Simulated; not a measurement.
Gas-phase electronic energies from the program, PBE0-D4/def2-TZVP geometries. CCSD(T)/CBS adds triple-zeta CCSD(T) − MP2 to the extrapolated MP2 energy (def2 sets, frozen cores). This one scheme is used for every species. DFT in def2-TZVPP. Each species was taken in one conformer, which may not be the lowest.

Reaction (ligand exchange at the Si–O bond): `CO[SiH](C)C` + `BN[SiH2]C` → `BN([SiH2]C)[SiH](C)C` + CH₃OH

```csv
level,ΔE (kJ/mol)
ωB97X-V,48.9
SCS-MP2/def2-TZVPP,48.3
```

Question: What does CCSD(T)/CBS give? (Best estimate.)

Answer: the program gave: +44.5 kJ/mol. The listed levels differ from it by 4.4, 3.8 kJ/mol.

Largest T1 diagnostic among the species: 0.012.

Leaving LDA and LC-ωPBE aside and taking each functional with its dispersion term where it has one, the values, not all of them listed here, spread over 18.0 kJ/mol, from revPBE-D4 to B2PLYP. LDA lies −5.6 kJ/mol from PBE without D4. In def2-TZVPP, CCSD(T) changes the Hartree–Fock value by −21.8 kJ/mol (the triples alone add −3.4 kJ/mol) and MP2 changes it by −23.5 kJ/mol.

CCSD(T)/CBS has its own doubt, a few kJ/mol and more with outer-core shells, so smaller differences from it don't rank the levels.

Wall times of runs on species here (6 to 21 atoms): revPBE-D4/def2-TZVPP single point (4 runs), 1.1 to 7.5 s each on 2 to 4 threads, plus one NVIDIA H100 GPU for one of the runs; PBE0-D4/def2-TZVP vibrational analysis (3 runs), 29 s to 3.8 min each on 2 to 4 threads. The processor was AMD EPYC 7R13 (where recorded). Some hosts and some GPUs were shared, and the program was a development build.
